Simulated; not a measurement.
Ideal-gas functions of `F[C]1=C[BH][AlH]1` at 400 K and 1 bar, from a frequency run at PBE0-D4/def2-TZVP.

Molar mass 83.84 g/mol, point group Cs (symmetry number 1), electronic degeneracy 1, moments of inertia 71.826, 139.964, 211.79 u Å². Harmonic wavenumbers (cm⁻¹, unscaled): 73, 322, 328, 455, 515, 553, 589, 674, 756, 857, 942, 1065, 1213, 1260, 1499, 1915, 2662, 3114.

Use S(trans) = R[1.5 ln M + 2.5 ln T − 1.1517]; rotational temperatures θ = 24.2544 K / I; S(rot) = R[ln(√π/σ · √(T³/θAθBθC)) + 1.5]; for each mode x = 1.438777 ν̃/T, S = R[x/(eˣ − 1) − ln(1 − e⁻ˣ)] and H = RT x/(eˣ − 1); 1 cm⁻¹ = 0.0119627 kJ/mol; R = 8.31446 J/(mol·K).

Question: By hand: the entropy, in J/(mol·K).

Answer: Translation 170.2. Rotation: θ = 0.3377, 0.1733, 0.1145 K, giving 112.8. Vibration, mode by mode: 19.46, 7.54, 7.41, 5.09, 4.28, 3.84, 3.47, 2.73, 2.16, 1.62, 1.27, 0.89, 0.57, 0.50, 0.24, 0.07, 0.01, 0.00, in all 61.2. Electronic 0.0. Sum 344.2 J/(mol·K).

Question: By hand: H − E and G − E in kJ/mol, counted from the electronic energy.

Answer: Zero-point energy ½ × 18792 × 0.0119627 = 112.4; thermal vibration 13.9; translation, rotation and pV give 4 RT = 13.3. H − E = 139.6 kJ/mol, and G − E = 139.6 − 400 × 344.2/1000 = 1.9 kJ/mol.

Vibration gives 18 % of the entropy, 19.5 J/(mol·K) of it from the mode under 150 cm⁻¹: soft modes count most, and the harmonic formula is weakest for them.

Wall-clock times of runs on this molecule (8 atoms): PBE0-D4/def2-TZVP relaxation, 34 s; PBE0-D4/def2-TZVP vibrational analysis, 2.4 min. They ran on 2 threads of Arm Neoverse V1. The hosts were shared, so the times are rough. The program was a development build.
